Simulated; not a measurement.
Np+, 92 electrons, occupied as [Rn] 5f4 6d1 7s1 (the NIST ground configuration). All-electron calculation, non-relativistic Kohn-Sham, Slater X-alpha with alpha = 0.667, spin-polarised, spherical densities, point nucleus; open shells are filled with parallel spins first (spin-orbit coupling, left out, can overturn this in heavy ions); relativity is left out, which matters for an element this heavy. Program: a radial shooting solver on a logarithmic mesh with Libxc functionals.

Unscreened Slater integrals over Kohn-Sham orbitals (cm^-1). They are taken over the spin-up orbitals.

| integral | value |
|---|---|
| F0(7s,7s) | 46893 |
| F0(7s,6d) | 53869 |
| G2(7s,6d) | 15186 |
| F0(7s,5f) | 59727 |
| G3(7s,5f) | 2672.0 |
| F0(7s,6p) | 57618 |
| G1(7s,6p) | 4172.8 |
| F0(6d,6d) | 70995 |
| F2(6d,6d) | 37105 |
| F4(6d,6d) | 24502 |
| F0(6d,5f) | 88896 |
| F2(6d,5f) | 27852 |
| F4(6d,5f) | 14498 |
| G1(6d,5f) | 14725 |
| G3(6d,5f) | 11283 |
| G5(6d,5f) | 8566.0 |
| F0(6d,6p) | 83024 |
| F2(6d,6p) | 39647 |
| G1(6d,6p) | 44897 |
| G3(6d,6p) | 27905 |
| F0(5f,5f) | 160220 |
| F2(5f,5f) | 79783 |
| F4(5f,5f) | 52052 |
| F6(5f,5f) | 38189 |
| F0(5f,6p) | 121820 |
| F2(5f,6p) | 51890 |
| G2(5f,6p) | 31563 |
| G4(5f,6p) | 23709 |
| F0(6p,6p) | 106120 |
| F2(6p,6p) | 57958 |

Derived for the open shells (J is the average intra-shell exchange parameter used in DFT+U). 5f: F4/F2 = 0.652, F6/F2 = 0.479, J = (286 F2 + 195 F4 + 250 F6)/6435 = 6607 cm^-1. 6d: Racah B = F2/49 - 5 F4/441 = 479.5 cm^-1, C = 35 F4/441 = 1945 cm^-1, C/B = 4.06, F4/F2 = 0.660, J = (F2 + F4)/14 = 4400 cm^-1.

Cost: the run behind this needed 0.21 s of wall time on one thread (processor not recorded).
